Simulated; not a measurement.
The francium ion Fr64+, 23 electrons, occupied as [Ar] 3d5 (the NIST ground configuration). Method: scalar-relativistic Kohn-Sham, MS2 meta-GGA, spin-polarised, spherical densities, finite nucleus; open shells are filled with parallel spins first (spin-orbit coupling, left out, can overturn this in heavy ions); meta-GGA in the generalised Kohn-Sham scheme; Fermi nuclear charge, rms radius 5.6951 fm; computed with a radial shooting solver on a logarithmic mesh with Libxc functionals.

Local quantities along the radius. ELF = 1/(1 + alpha^2) is the electron localisation function; alpha = (tau - tau_W)/tau_unif compares the Pauli kinetic energy density with that of the uniform gas (summed over spins); -r V(r) is the screened charge that the Kohn-Sham potential of spin up presents (atomic units). tau is taken from the large components.

r (bohr),ELF,alpha,-r V(r)
0.001037,1.000,0.02158,86.60
0.001308,0.999,0.02373,86.49
0.001663,0.999,0.02685,86.34
0.002097,0.999,0.03115,86.15
0.002645,0.999,0.03744,85.92
0.003362,0.998,0.04735,85.63
0.00424,0.996,0.06261,85.28
0.005348,0.992,0.08805,84.85
0.006744,0.983,0.1331,84.34
0.008573,0.953,0.2216,83.73
0.01081,0.868,0.3908,82.95
0.01363,0.666,0.7088,81.64
0.0172,0.424,1.167,80.83
0.02186,0.336,1.406,79.53
0.02757,0.450,1.106,78.14
0.03477,0.663,0.7133,76.78
0.04384,0.778,0.5347,75.16
0.05574,0.727,0.6134,73.15
0.07029,0.456,1.092,71.45
0.08864,0.293,1.554,69.73
0.1127,0.534,0.9345,68.20
0.1421,0.783,0.5269,67.05
0.1792,0.815,0.4761,65.92
0.226,0.675,0.6939,64.73
0.2873,0.259,1.693,64.58
0.3624,0.020,6.928,64.40
0.457,0.000,53.98,64.16
0.5763,0.000,920.5,64.04

On this mesh the ELF has minima near r = 0.022, 0.089 bohr, which separate the shells, and maxima near 0.044 (0.78), 0.16 (0.82).

Cost: the calculation behind this took 0.12 s (wall time) on one thread (processor not recorded).
